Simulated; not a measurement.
Compare A (`CC([SiH3])BF`) with its isomer B (`BC(C)(F)[SiH3]`).

Calculated with an electronic-structure code (gas phase, PBE0-D4/def2-TZVP geometries, no zero-point term in ΔE). CCSD(T)/CBS is the MP2 limit (def2-TZVPP, def2-QZVPP) plus CCSD(T) − MP2 in def2-TZVPP, frozen cores. Functionals use def2-TZVPP. B3LYP here is the variant with VWN-RPA as its local correlation; programs differ in this. Each species was taken in one conformer, which may not be the lowest.

(1) Which is lower in electronic energy at CCSD(T)/CBS, and by how much? (An estimate is asked.)

(2) Give E(B) − E(A) in kcal/mol with ωB97M-V, CCSD(T)/def2-SVP, MP2/def2-TZVPP, PBE0-D4, CCSD/def2-TZVPP, B2PLYP, B3LYP. (Estimate.)

(3) Does the order hold for the free energy at 298.15 K (harmonic terms from PBE0-D4)? (Estimate.)

Largest T1 diagnostic: 0.013.

Results:

(1) The program gave: A, by 59.5 kcal/mol.

(2) The program gave: ωB97M-V 57.9, CCSD(T)/def2-SVP 62.2, MP2/def2-TZVPP 62.1, PBE0-D4 57.3, CCSD/def2-TZVPP 60.7, B2PLYP 59.5, B3LYP 58.0. None reverses the order clearly.

(3) The calculation gave: Yes: G(B) − G(A) = +58.2 kcal/mol, for one conformer each.

From r2SCAN to r2SCAN0 (25 % exact exchange), in def2-TZVPP and without D4, E(B) − E(A) moves by +1.9 kcal/mol. In def2-TZVPP, CCSD(T) changes the Hartree–Fock value by −3.1 kcal/mol (the triples alone add −0.8 kcal/mol) and MP2 changes it by −0.9 kcal/mol.

Wall-clock times of runs on species here (13 atoms): PBE0-D4/def2-TZVPP single point (2 runs), 1.2 to 3.2 s each; B97M-V/def2-TZVPP single point (2 runs), 3.1 to 6 s each; PBE0-D4/def2-TZVP relaxation (2 runs), 17 to 30 s each; PBE0-D4/def2-TZVP vibrational analysis (2 runs), 74 s to 2.5 min each. They ran on 4 threads of AMD EPYC 9R45 or Intel Xeon 6975P-C. The hosts were shared, so the times are rough. The program was a development build.
